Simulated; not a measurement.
Valence configurations of Rf (all share [Rn]). Calculated with a radial shooting solver on a logarithmic mesh with Libxc functionals: scalar-relativistic Kohn-Sham, PBE, spin-polarised, spherical densities, finite nucleus; open shells are filled with parallel spins first (spin-orbit coupling, left out, can overturn this in heavy ions); Fermi nuclear charge, rms radius 5.95 fm (estimated from 0.836 A^(1/3) + 0.57 fm). Energies are relative to 5f14 6d2 7s2; eigenvalues in eV for spin up.

valence               E (eV)  moment (Bohr magnetons)    e(5f)   e(6d)   e(7p)   e(7s)
5f14 6d2 7s2           0.000                        2  -17.443  -2.505       -  -6.192
5f14 6d1 7s2 7p1       1.574                        2  -20.355  -4.329  -2.311  -7.659
5f14 6d2 7s1.5 7p0.5   1.867                        3  -18.307  -3.310  -1.874  -6.943
5f14 6d3 7s1           2.286                        4  -16.488  -2.375       -  -6.245
5f14 6d2 7s1 7p1       3.624                        4  -19.082  -4.029  -2.274  -7.598
5f13.5 6d2.5 7s2       7.859                        3  -20.110  -3.046       -  -6.468
5f13.5 6d2 7s1.5 7p1  10.842                        4  -22.453  -4.810  -2.357  -7.958
5f13 6d3 7s2          16.590                        4  -22.777  -3.580       -  -6.711
5f13 6d4 7s1          17.920                        6  -21.520  -3.198       -  -6.596
5f13 6d2 7s2 7p1      19.300                        4  -25.950  -5.669  -2.418  -8.322

NIST lists [Rn] 5f14 6d2 7s2 as the ground configuration; this level of theory agrees among the configurations tried. The energies are those of spherical high-spin densities, not of single terms.

Cost: 10 timed runs behind this took 0.49 to 0.51 s of wall time each (median 0.5 s), on one thread (processor not recorded).
